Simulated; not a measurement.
Consider the substitution at a C–N bond: `CN[CH2][SnH3]` + `[BH2][GeH2][OH]` → `[BH2][GeH2][O]C` + `N[CH2][SnH3]`.

Gas-phase electronic energies from the program, PBE0-D4/def2-TZVP geometries. CBS: MP2 limit from def2 TZ/QZ plus the TZ coupled-cluster correction, frozen cores. DFT in def2-TZVPP. B3LYP here is the variant with VWN-RPA as its local correlation; programs differ in this. def2 core potentials past Kr. For Ge, Sn outer-core shells are correlated without core-valence functions, which leaves a few kJ/mol of doubt a bond. Scalar relativity is left out up to krypton. One conformer a species, not always the lowest.

Problem. Is it downhill or uphill in electronic energy at CCSD(T)/CBS, and by how much? (Estimate.)

Solution. Computed: Uphill: ΔE = +0.31 eV.

Problem. What do these levels give: PBE0-D4, r2SCAN, B3LYP, MP2/def2-TZVPP, SCS-MP2/def2-TZVPP, CCSD/CBS(def2)? (Best estimate.)

Solution. The calculation gave: PBE0-D4 0.30, r2SCAN 0.28, B3LYP 0.25, MP2/def2-TZVPP 0.34, SCS-MP2/def2-TZVPP 0.30, CCSD/CBS(def2) 0.30 eV.

Largest T1 diagnostic among the species: 0.012.

In def2-TZVPP, CCSD(T) changes the Hartree–Fock value by +0.06 eV (the triples alone add +0.00 eV) and MP2 changes it by +0.10 eV.

Wall times of runs on species here (8 to 13 atoms): PBE0-D4/def2-TZVPP single point (4 runs), 2.7 to 3.4 s each; CCSD(T)/def2-TZVPP single point (4 runs), 63 s to 5.4 min each. They ran on 2 to 4 threads of Arm Neoverse V1 or Arm Neoverse V2. The hosts were shared, so the times are rough. The program was a development build.
